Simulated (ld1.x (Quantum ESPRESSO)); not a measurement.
## LDA (PZ) RRKJ dataset for strontium, scalar-relativistic all-electron reference.

| Item | Value |
| --- | --- |
| Element | strontium |
| Generator | ld1.x (Quantum ESPRESSO) 7.5 |
| Type | norm-conserving RRKJ (Kleinman–Bylander form) |
| Functional | LDA (PZ) |
| Relativity | scalar-relativistic |
| Frozen core | [Ar] 3d10 |
| Valence charge | 10 |
| Reference configuration | 4s2 4p6 4d1 5s1 5p0 |
| Partial waves | 4s (bound): rc 2.25 bohr; 4d (bound): rc 3.15 bohr; 4p (bound): rc 1.95 bohr |
| Local potential | the p channel |
| Core correction | none |

Occupied shells without a wave of their own: 5s. They enter only through the test configuration that unscreens the potential.

Question: Does the generator finish with these settings?

Answer: Yes, a potential is produced.

Question: Estimate the cutoffs (Ry, on a coarse ladder) from which the occupation-weighted sum of valence levels, in a spherical-Bessel basis at the reference potential, stays within 10 and 1 mRy of its value at 400 Ry.

Answer: 30 Ry and 35 Ry.

Question: What does a ghost test show?

Answer: No extra level below or beside the all-electron valence levels (s, d, p, f tested).

Question: Which valence shell sets the plane-wave cutoff?

Answer: 4p: its level needs 30 Ry to come within 1 mRy, against 21 Ry for 4s.

Question: Tests: 4s2 4p6 4d0 5s2 5p0; 4s2 4p6 4d0 5s1 5p0; 4s2 4p6 4d0 5s0 5p0; 4s2 4p6 4d0 5s0 5p2; 4s2 4p6 4d0 5s0 5p1; 4s2 4p6 4d1 5s0 5p0; 4s2 4p6 4d0 5s1 5p1. Which has the largest error in its energy relative to the reference configuration, and how large is it?

Answer: 4s2 4p6 4d0 5s0 5p0, with -518 meV (all-electron minus pseudo) on +14.90 eV.

Cost: the run behind this took 2.4 s of wall time on one thread (processor not recorded).
